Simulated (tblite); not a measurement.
Species: C₃H₁₅Ge₂NSi.
Numbering: `[CH3:1][C@H:2]([GeH3:3])[NH:4][GeH2:5][CH2:6][SiH3:7]` (hydrogens: H8, H9, H10 on C1; H11 on C2; H12, H13, H14 on Ge3; H15 on N4; H16, H17 on Ge5; H18, H19 on C6; H20, H21, H22 on Si7)

Computed with GFN2-xTB (tblite), gas phase: L-BFGS steps from a force-field or distance-geometry start until the largest atomic force falls under 0.01 eV/Å.

At the end of the run (lengths in Å): N4–Ge5 1.822, C2–Ge3 1.993, Ge3–H13 1.499, Ge5–H17 1.506, Ge3–H14 1.502, Ge3–H12 1.493, Ge5–C6 1.966, C2–N4–Ge5 121.4°, Ge5–C6–Si7 113.7°, Ge3–C2–N4 107.5°, N4–Ge5–C6 108.4°, C1–C2–N4–Ge5 -81°, C2–N4–Ge5–C6 -55°, N4–Ge5–C6–Si7 -52°, H15–N4–C2–C1 57°, H16–Ge5–N4–C2 68°.

Question: These geometries were met on the way; a selection of coordinates is given. Order them by energy above the end point, lowest first.
A. N4–Ge5 1.828, C2–Ge3 1.980, Ge3–H13 1.500, Ge5–H17 1.506, Ge3–H14 1.502, Ge3–H12 1.493, Ge5–C6 1.961, C2–N4–Ge5 116.0°, Ge5–C6–Si7 110.8°, Ge3–C2–N4 110.6°, N4–Ge5–C6 108.7°, C1–C2–N4–Ge5 -81°, C2–N4–Ge5–C6 -61°, N4–Ge5–C6–Si7 -53°, H15–N4–C2–C1 53°, H16–Ge5–N4–C2 62°
B. N4–Ge5 1.831, C2–Ge3 1.980, Ge3–H13 1.488, Ge5–H17 1.499, Ge3–H14 1.494, Ge3–H12 1.484, Ge5–C6 1.958, C2–N4–Ge5 116.0°, Ge5–C6–Si7 110.3°, Ge3–C2–N4 111.3°, N4–Ge5–C6 109.3°, C1–C2–N4–Ge5 -79°, C2–N4–Ge5–C6 -61°, N4–Ge5–C6–Si7 -53°, H15–N4–C2–C1 50°, H16–Ge5–N4–C2 60°
C. N4–Ge5 1.886, C2–Ge3 1.936, Ge3–H13 1.552, Ge5–H17 1.553, Ge3–H14 1.549, Ge3–H12 1.540, Ge5–C6 1.937, C2–N4–Ge5 111.0°, Ge5–C6–Si7 109.8°, Ge3–C2–N4 108.5°, N4–Ge5–C6 110.7°, C1–C2–N4–Ge5 -80°, C2–N4–Ge5–C6 -63°, N4–Ge5–C6–Si7 -51°, H15–N4–C2–C1 40°, H16–Ge5–N4–C2 60°
D. N4–Ge5 1.851, C2–Ge3 1.990, Ge3–H13 1.512, Ge5–H17 1.514, Ge3–H14 1.519, Ge3–H12 1.503, Ge5–C6 1.972, C2–N4–Ge5 112.8°, Ge5–C6–Si7 108.9°, Ge3–C2–N4 109.0°, N4–Ge5–C6 110.3°, C1–C2–N4–Ge5 -80°, C2–N4–Ge5–C6 -61°, N4–Ge5–C6–Si7 -52°, H15–N4–C2–C1 43°, H16–Ge5–N4–C2 59°
E. N4–Ge5 1.829, C2–Ge3 1.996, Ge3–H13 1.500, Ge5–H17 1.508, Ge3–H14 1.501, Ge3–H12 1.495, Ge5–C6 1.968, C2–N4–Ge5 117.4°, Ge5–C6–Si7 111.4°, Ge3–C2–N4 110.9°, N4–Ge5–C6 107.5°, C1–C2–N4–Ge5 -79°, C2–N4–Ge5–C6 -62°, N4–Ge5–C6–Si7 -53°, H15–N4–C2–C1 57°, H16–Ge5–N4–C2 61°

Answer: E (0.027 eV), A (0.047 eV), B (0.087 eV), D (0.144 eV), C (0.317 eV).

| step | E above end (eV) | rms distance from the end, all atoms (Å) | largest force (eV/Å) | rms shift of all bonds from the end (Å) |
| --- | --- | --- | --- | --- |
| 15 | 0.027 | 0.181 | 0.105 | 0.002 |
| 9 | 0.047 | 0.189 | 0.284 | 0.004 |
| 5 | 0.087 | 0.200 | 0.246 | 0.007 |
| 2 | 0.144 | 0.207 | 0.557 | 0.010 |
| 0 | 0.317 | 0.211 | 1.212 | 0.033 |

Rows stand in the order of the answer.

The GFN2-xTB geometry optimisation behind this (22 atoms in its input) took 1.7 s of wall time on one thread of Arm Neoverse N1, with a peak memory of 0.18 GiB. The host was shared, so the time is rough.
